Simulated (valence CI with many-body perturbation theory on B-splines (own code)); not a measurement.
The numbers below are computed, except where a source is named.
**Ladder of approximations for No68+**

Level of theory: relativistic CI+MBPT: six valence electrons over a frozen Dirac-Fock core [Ar] 3d10, radial functions for each j: 9 s, 9 p, 8 d, 6 f, 3 g, 1 h, with the one-electron correlation potential Σ1 (screened to all orders), the two-electron term Σ2, the three-electron term Σ3, Breit, model QED; selected single and double excitations, second order for the rest, scaled by the run's own slope (own B-spline code, finite nucleus).

The last digits are not significant, and no measured levels were compared; by estimate large intervals hold to a few tenths of a per cent, small ones and those within an open d or f shell to about a per cent. Among the levels kept, up to 680 cm⁻¹ of a level comes from second order outside the variational space, and about a tenth of that is noise between levels of different J, which matters for small intervals.

Each rung adds one term. CI alone is the Dirac-Coulomb CI over the frozen core; QED comes last and gives the full result, which names the levels. Energies are above (4s^2 4p1/2^2 4p3/2^2) J=2 on the same rung, in × 10³ cm⁻¹.

Levels are named by their leading jj configuration (3d3/2^4 stands for four electrons in 3d with j = 3/2), which in mixed levels can hold well under half, so a name can repeat and another be missing.

| Level | CI alone | + Σ1 | + Σ2 | + Σ3 | + Breit | Full |
| --- | --- | --- | --- | --- | --- | --- |
| (4s^2 4p1/2^2 4p3/2^2) J=0 | 113.64 | 113.64 | 112.46 | 112.06 | 113.60 | 113.61 |
| (4s^2 4p1/2^2 4p3/2 4d3/2) J=2 | 2102.7 | 2099.4 | 2096.4 | 2096.8 | 2093.9 | 2084.1 |
| (4s^2 4p1/2^2 4p3/2 4d3/2) J=0 | 2140.0 | 2136.7 | 2133.7 | 2134.1 | 2133.0 | 2123.2 |
| (4s^2 4p1/2^2 4p3/2 4d3/2) J=1 | 2154.5 | 2151.2 | 2147.3 | 2147.5 | 2144.8 | 2134.9 |
| (4s^2 4p1/2^2 4p3/2 4d3/2) J=3 | 2158.1 | 2154.8 | 2151.6 | 2151.8 | 2147.5 | 2137.7 |
| (4s^2 4p1/2^2 4p3/2 4d5/2) J=4 | 2985.8 | 2984.5 | 2981.2 | 2981.7 | 2963.6 | 2955.6 |
| (4s^2 4p1/2^2 4p3/2 4d5/2) J=2 | 3048.5 | 3047.2 | 3041.1 | 3041.4 | 3024.3 | 3016.3 |
| (4s^2 4p1/2^2 4p3/2 4d5/2) J=3 | 3179.3 | 3177.9 | 3167.3 | 3166.9 | 3149.3 | 3141.2 |
| (4s^2 4p1/2^2 4p3/2 4d5/2) J=1 | 3227.8 | 3226.5 | 3217.5 | 3216.9 | 3201.2 | 3193.2 |
| (4s^2 4p1/2^2 4d3/2^2) J=2 | 4247.9 | 4241.3 | 4235.1 | 4235.8 | 4229.8 | 4210.0 |
| (4s^2 4p1/2^2 4d3/2^2) J=0 | 4368.3 | 4361.8 | 4354.4 | 4354.6 | 4350.9 | 4331.1 |
| (4s^2 4p1/2 4p3/2^3) J=1 | 4405.2 | 4410.6 | 4415.9 | 4416.0 | 4370.0 | 4371.1 |
| (4s^2 4p1/2 4p3/2^3) J=2 | 4457.9 | 4463.2 | 4467.9 | 4467.9 | 4420.8 | 4421.8 |
| (4s^2 4p1/2^2 4d3/2 4d5/2) J=3 | 5171.7 | 5167.2 | 5158.6 | 5159.2 | 5138.4 | 5121.1 |
| (4s^2 4p1/2^2 4d3/2 4d5/2) J=4 | 5197.2 | 5193.1 | 5186.0 | 5186.5 | 5163.8 | 5147.6 |
| (4s^2 4p1/2^2 4d3/2 4d5/2) J=2 | 5226.5 | 5222.1 | 5212.2 | 5212.6 | 5192.3 | 5174.8 |
| (4s^2 4p1/2^2 4d3/2 4d5/2) J=1 | 5262.5 | 5257.9 | 5246.6 | 5246.9 | 5228.8 | 5210.8 |
| (4s^2 4p1/2^2 4p3/2 4f5/2) J=3 | 5389.2 | 5386.9 | 5378.0 | 5375.4 | 5351.6 | 5340.8 |
| (4s^2 4p1/2^2 4p3/2 4f5/2) J=2 | 5432.3 | 5430.1 | 5421.2 | 5418.3 | 5394.8 | 5384.2 |

**Question.** How does the ionisation energy move along the ladder, and which term matters most?

**Answer.** CI alone 5032.7, + Σ1 5034.4, + Σ2 5035.3, + Σ3 5034.6, + Breit 5029.7, + QED 5028.8 eV. The largest step is Breit, -4.9 eV. NIST lists 5030 ± 50 eV (theoretical).

Run time: the run behind this took 12 min on one thread of Intel Xeon at 2.3 GHz. The host was shared with other jobs.
